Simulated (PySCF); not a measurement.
C4H12Si2, SMILES C=C(C)[SiH2][SiH2]C. Heavy atoms are numbered as in [CH2:1]=[C:2]([CH3:3])[SiH2:4][SiH2:5][CH3:6]. Hydrogens are named by the atom that carries them.

Geometry: PBE0-D3(BJ)/def2-SVP. The structure was generated by enumeration, and PubChem lists no compound with its InChIKey, so it may never have been made. The values are those of a single conformer.

Method: PBE/def2-TZVP in PySCF.

Atomic charges (e), one atom of each kind:

| atom | meta-Löwdin | Löwdin | IAO | Mulliken |
|---|---|---|---|---|
| C1 (CH2) | -0.26 | -0.20 | -0.31 | -0.29 |
| C2 | -0.16 | -0.33 | -0.22 | 0.03 |
| C3 (CH3) | -0.34 | -0.29 | -0.43 | -0.36 |
| Si4 (SiH2) | 0.31 | 0.20 | 0.41 | 0.09 |
| Si5 (SiH2) | 0.34 | 0.14 | 0.44 | 0.10 |
| C6 (CH3) | -0.58 | -0.48 | -0.71 | -0.47 |
| H on C1 | 0.11 | 0.12 | 0.14 | 0.10 |
| H on C3 | 0.13 | 0.13 | 0.15 | 0.13 |
| H on Si4 | -0.07 | -0.02 | -0.10 | -0.03 |
| H on Si5 | -0.08 | -0.02 | -0.11 | -0.03 |
| H on C6 | 0.13 | 0.13 | 0.16 | 0.14 |

Give the Mayer and Wiberg (Löwdin basis) orders of the bonds. (An estimate is asked for; the answer gives what the named calculation found.)


| bond | Mayer | Wiberg |
|---|---|---|
| C1–C2 | 1.86 | 2.07 |
| C2–C3 | 0.95 | 1.28 |
| C2–Si4 | 1.01 | 1.06 |
| Si4–Si5 | 0.95 | 1.08 |
| Si5–C6 | 1.01 | 1.27 |
